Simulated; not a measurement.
Computed with an electronic-structure code on PBE0-D4/def2-TZVP structures; ΔE is electronic, products minus reactants. CBS: MP2 limit from def2 TZ/QZ plus the TZ coupled-cluster correction, frozen cores. For Ga, Ge outer-core shells are correlated without core-valence functions, which leaves a few kJ/mol of doubt a bond. Scalar relativity is left out up to krypton. One conformer a species, not always the lowest.

Reaction (redistribution): `[CH3][GeH]([NH2])[F]` + `C[O][Ga]([F])[F]` → `C[O][Ge]([CH3])([NH2])[F]` + `[F][GaH][F]`

```
                    species  CCSD(T)/CBS(def2) energy (Eh)
     `[CH3][GeH]([NH2])[F]`                    -2272.33936
         `C[O][Ga]([F])[F]`                    -2238.65049
`C[O][Ge]([CH3])([NH2])[F]`                    -2386.79276
              `[F][GaH][F]`                    -2124.20216
```

(1) Work out ΔE.

Largest T1 diagnostic among the species: 0.015.

## Answers

(1) ΔE = (-2386.79276) + (-2124.20216) − (-2272.33936) − (-2238.65049) = -0.00507 Eh = -0.14 eV.

The D4 term adds −0.05 eV with B3LYP and −0.03 eV with PBE0; it sums over pairs of atoms, weighted by their polarisabilities, and B3LYP, whose exchange is more repulsive, gets the larger term.

B3LYP here is the variant with VWN-RPA as its local correlation; programs differ in this.

Wall times of runs on species here: PBE0-D4/def2-TZVP vibrational analysis (3 runs), 9 s to 5.2 min each. They ran on 4 threads of Arm Neoverse V1 or Arm Neoverse V2 (where recorded). Some shared hosts; development build.
